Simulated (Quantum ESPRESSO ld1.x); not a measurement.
Results of a calculation; reference values are marked as such.
All-electron atom: Md in [Rn] 5f13 7s1 6d1 (not the ground configuration). Code: ld1.x of Quantum ESPRESSO 7.5. Model: non-relativistic Kohn-Sham, LDA (Slater exchange, Perdew-Zunger correlation), spin-polarised, spherical densities, point nucleus; open shells are filled with parallel spins first; relativity is left out, which matters for an element this heavy.

Radial electron density D(r) = 4 pi r^2 rho(r):

| r (bohr) | D(r) (e/bohr) | spin D(r) |
|---|---|---|
| 0.001142 | 9.694 | 0.0000989 |
| 0.00134 | 12.83 | 0.000131 |
| 0.001588 | 17.14 | 0.000174 |
| 0.001864 | 22.33 | 0.000226 |
| 0.002209 | 29.26 | 0.000295 |
| 0.002593 | 37.30 | 0.000373 |
| 0.003073 | 47.58 | 0.000470 |
| 0.003606 | 58.87 | 0.000572 |
| 0.004274 | 72.34 | 0.000686 |
| 0.005016 | 85.93 | 0.000788 |
| 0.005946 | 100.4 | 0.000871 |
| 0.006977 | 112.9 | 0.000903 |
| 0.00827 | 123.5 | 0.000858 |
| 0.009705 | 129.8 | 0.000718 |
| 0.0115 | 131.7 | 0.000452 |
| 0.0135 | 129.5 | 0.000116 |
| 0.016 | 125.2 | -0.000256 |
| 0.01878 | 122.9 | -0.000480 |
| 0.02226 | 126.4 | -0.000377 |
| 0.02612 | 137.9 | 0.000233 |
| 0.03096 | 157.4 | 0.00155 |
| 0.03633 | 176.9 | 0.00338 |
| 0.04306 | 189.9 | 0.00587 |
| 0.05053 | 189.2 | 0.00894 |
| 0.0599 | 177.5 | 0.0143 |
| 0.07029 | 167.3 | 0.0242 |
| 0.08332 | 169.1 | 0.0451 |
| 0.09777 | 181.8 | 0.0801 |
| 0.1159 | 190.0 | 0.138 |
| 0.136 | 177.6 | 0.213 |
| 0.1612 | 149.4 | 0.299 |
| 0.1892 | 132.7 | 0.355 |
| 0.2242 | 138.2 | 0.338 |
| 0.2631 | 146.2 | 0.225 |
| 0.3119 | 129.2 | 0.0603 |
| 0.366 | 91.55 | -0.00102 |
| 0.4338 | 58.92 | 0.170 |
| 0.5091 | 51.26 | 0.539 |
| 0.6034 | 54.83 | 0.963 |
| 0.7081 | 51.68 | 1.19 |
| 0.8394 | 39.21 | 1.19 |
| 0.985 | 26.90 | 1.02 |
| 1.168 | 18.35 | 0.793 |
| 1.37 | 13.56 | 0.594 |
| 1.624 | 9.567 | 0.444 |
| 1.906 | 6.184 | 0.381 |
| 2.259 | 3.380 | 0.389 |
| 2.651 | 1.753 | 0.434 |
| 3.142 | 0.9160 | 0.475 |
| 3.687 | 0.5972 | 0.472 |
| 4.371 | 0.4348 | 0.410 |
| 5.129 | 0.3111 | 0.307 |
| 6.079 | 0.1866 | 0.186 |
| 7.134 | 0.09449 | 0.0945 |
| 8.456 | 0.03594 | 0.0359 |
| 9.923 | 0.01127 | 0.0113 |
| 11.76 | 0.002482 | 0.00248 |
| 13.8 | 0.0004555 | 0.000456 |

D(r) has 5 maxima, at r = 0.0113, 0.0462, 0.115, 0.261, 0.622 bohr, and minima at 0.0190, 0.0754, 0.197, 0.499 bohr, inside which lie 1.90, 11.45, 31.46, 61.98 electrons.

The run behind this took 1.1 s of wall time on one thread (processor not recorded).
